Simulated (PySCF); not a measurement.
Choosing a molecule for a target property.

Each SMILES stands for a single optimised conformer of the isolated species, non-relativistic unless stated. Electronic properties by PySCF.

The conformers computed, where there is a choice (atom-mapped SMILES and torsion angles):
- `[CH3:1]/[CH:2]=[CH:3]/[CH:4]=[C:5]\[S:6](=[O:7])(=[O:8])[OH:9]`: C2–C3–C4–C5 -179°, C4–C5–S6–O7 69°, H–O9–S6–C5 -89°
- `[CH3:1][CH:2]([CH3:3])[NH2+:4]`: H–N4–C2–C1 -155°, H–N4–C2–C1 20°
- `[CH3:1][Si:2]([NH2:3])[C:4]([F:5])([F:6])[F:7]`: C1–Si2–C4–F5 -168°, H–N3–Si2–C1 152°, H–N3–Si2–C1 -61°
- `[CH2-:1][C:2]([SiH2:3][SiH3:4])[CH:5]([F:6])[F:7]`: C1–C2–Si3–Si4 -28°, C1–C2–C5–F6 -103°

Question: Wanted: smallest rotational constant below 0.7 GHz (GFN2-xTB) and isotropic g value below 2.0032 (unrestricted B3LYP/pcH-1, mean-field spin–orbit), at GFN2-xTB geometries. Which candidate meets both?
A. `C[Si](N)C(F)(F)F` [radical]
B. `C/C=C/C=[C]\S(=O)(=O)O` [radical]
C. `CC([NH2+])C` [radical]
D. `[CH2-][C]([SiH2][SiH3])C(F)F` [radical]

Answer: B. Computed values:
```
                               species  smallest rotational constant  isotropic g value
      C/C=C/C=[C]\S(=O)(=O)O [radical]                     0.665 GHz            2.00218
[CH2-][C]([SiH2][SiH3])C(F)F [radical]                     0.789 GHz            2.00301
            C[Si](N)C(F)(F)F [radical]                     1.391 GHz            2.00240
                 CC([NH2+])C [radical]                     4.579 GHz            2.00343
```

Time and hardware: 4 timed runs behind this (inputs of 12 to 16 atoms) took 21 s to 1.9 min of wall time each, on one thread of Arm Neoverse V1 or Arm Neoverse V2. The hosts were shared with other jobs.
